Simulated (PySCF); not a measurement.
C₂H₃FSe.
Atom-mapped SMILES: `[F:1][CH2:2][CH:3]=[Se:4]` (hydrogens: H5, H6 on C2; H7 on C3)

Structure used (PBE0-D3(BJ)/def2-SVP), in Å, numbered top down from 1:
```
atom  x, y, z in Å
F1    -1.013   -1.295    0.368
C2    -0.665   -0.039    0.007
C3     0.801    0.190   -0.062
Se4    2.050   -0.996    0.230
H5    -1.102    0.688    0.721
H6    -1.100    0.197   -0.986
H7     1.065    1.226   -0.329
```

Method: MP2 and CCSD/aug-cc-pVDZ in PySCF, restricted Hartree–Fock reference, frozen core, non-relativistic, gas phase, PBE0-D3(BJ)/def2-SVP geometry.

E(HF) = -2576.71183 Eh.

Task: How large is the problem?

Result: 132 basis functions and 58 electrons; 12 orbitals frozen, which leaves o = 17 correlated occupied and v = 103 virtual orbitals. That is o·v = 1751 singles and o·v(o·v + 1)/2 = 1533876 distinct closed-shell doubles amplitudes before symmetry; the costliest CCSD step grows as o²v⁴ = 3.3 × 10^10.

Task: What are the MP2 and CCSD correlation energies?

Result: MP2 -0.6264 Eh and CCSD -0.6567 Eh, which gives totals of -2577.33824 and -2577.36852 Eh. That is 0.526 eV for each correlated electron at CCSD (1724 kJ/mol in all, 0.025 % of the total energy); MP2 gives 95.4 % of the CCSD value.

Task: What is the T1 diagnostic?

Result: 0.0148, below the customary warning level of 0.02. It is the norm of the spatial-orbital singles amplitudes over the root of the number of correlated electrons, so the norm is 0.086.

Task: How does correlation change the dipole moment?

Result: HF gives 3.43 D and CCSD (unrelaxed density) 2.66 D, a change of -0.77 D.

Connected triples and the basis-set limit are missing.

One conformer stands for the species.

Cost: the PySCF run behind this (7 atoms in its input) took 2.9 min of wall time on one thread of Arm Neoverse V1, with a peak memory of 1.9 GiB. The host was shared with other jobs, which can slow a run.
